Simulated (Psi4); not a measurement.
Input for Psi4 (propyl chloride with one C–H bond of the methyl group stretched to twice its length, run as a spin-restricted singlet):
```
memory 2 GB

molecule {
0 1
  C     0.89556841   -0.62693231    0.00894819
  C     2.36249557   -0.21115776    0.02829502
  C    -0.00837571    0.59425323    0.00182904
  H     0.67244806   -1.23599530    0.88678452
  H     0.69409767   -1.23025825   -0.87803793
  H     3.00106085   -1.09029661    0.03327060
  Cl   -1.72614612    0.10884623   -0.02082132
  H     2.60373276    0.38459165   -0.84900501
  H     2.80168827    0.96887160    1.80191074
  H     0.13553048    1.19997169    0.89678449
  H     0.15739271    1.20576508   -0.88537060
}

set basis 6-31g*

energy('tpss')
print_variables()
```

Question: Estimate the total energy that Psi4 with TPSS/6-31G* returns for this input.

Answer: -578.6179 Eh

Question: Estimate the dipole moment that TPSS/6-31G* returns for this input.

Answer: 2.05 D

Question: What nuclear repulsion energy does TPSS/6-31G* give?

Answer: 156.6466 Eh

Question: What number of basis functions does TPSS/6-31G* give?

Answer: 78

Question: Roughly what does it cost on one core?

Answer: around 15 core-seconds (rough).
